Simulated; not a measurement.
Isoelectronic series with 90 electrons, all held in the configuration [Rn] 6d2 7s2, which need not be the ground one along the series. Calculated with a radial shooting solver on a logarithmic mesh with Libxc functionals: scalar-relativistic Kohn-Sham, LDA (Slater exchange, Perdew-Wang correlation), spin-polarised, spherical densities, point nucleus; open shells are filled with parallel spins first (spin-orbit coupling, left out, can overturn this in heavy ions). Total energies (hartree) and orbital eigenvalues (hartree):

| ion | E (hartree) | 6d up | 7s down | 7s up |
|---|---|---|---|---|
| Th | -26434.2705 | -0.12923 | -0.15449 | -0.17710 |
| Pa+ | -27191.8471 | -0.41485 | -0.39051 | -0.41534 |
| U2+ | -27963.7104 | -0.76333 | -0.67543 | -0.70203 |
| Np3+ | -28750.0476 | -1.16328 | -1.00140 | -1.02956 |
| Pu4+ | -29551.0650 | -1.60891 | -1.36448 | -1.39408 |
| Am5+ | -30366.9851 | -2.09666 | -1.76226 | -1.79326 |
| Cm6+ | -31198.0466 | -2.62414 | -2.19320 | -2.22554 |
| Bk7+ | -32044.5038 | -3.18959 | -2.65618 | -2.68985 |
| Cf8+ | -32906.6275 | -3.79172 | -3.15044 | -3.18541 |
| Es9+ | -33784.7062 | -4.42947 | -3.67541 | -3.71169 |
| Fm10+ | -34679.0470 | -5.10201 | -4.23069 | -4.26826 |
| Md11+ | -35589.9772 | -5.80866 | -4.81599 | -4.85487 |
| No12+ | -36517.8459 | -6.54885 | -5.43114 | -5.47134 |
| Lr13+ | -37463.0259 | -7.32209 | -6.07605 | -6.11757 |
| Rf14+ | -38425.9162 | -8.12797 | -6.75068 | -6.79354 |
| Db15+ | -39406.9443 | -8.96614 | -7.45507 | -7.49929 |
| Sg16+ | -40406.5691 | -9.83629 | -8.18932 | -8.23491 |
| Bh17+ | -41425.2845 | -10.73815 | -8.95356 | -9.00055 |
| Hs18+ | -42463.6232 | -11.67147 | -9.74801 | -9.79640 |
| Mt19+ | -43522.1612 | -12.63605 | -10.57289 | -10.62272 |
| Ds20+ | -44601.5232 | -13.63170 | -11.42850 | -11.47981 |
| Rg21+ | -45702.3886 | -14.65826 | -12.31519 | -12.36800 |
| Cn22+ | -46825.4985 | -15.71556 | -13.23336 | -13.28769 |

6d up drops below 7s up between Pa+ and U2+.

Time and hardware: 23 timed runs behind this took 0.32 to 0.44 s of wall time each (median 0.37 s), on one thread (processor not recorded).
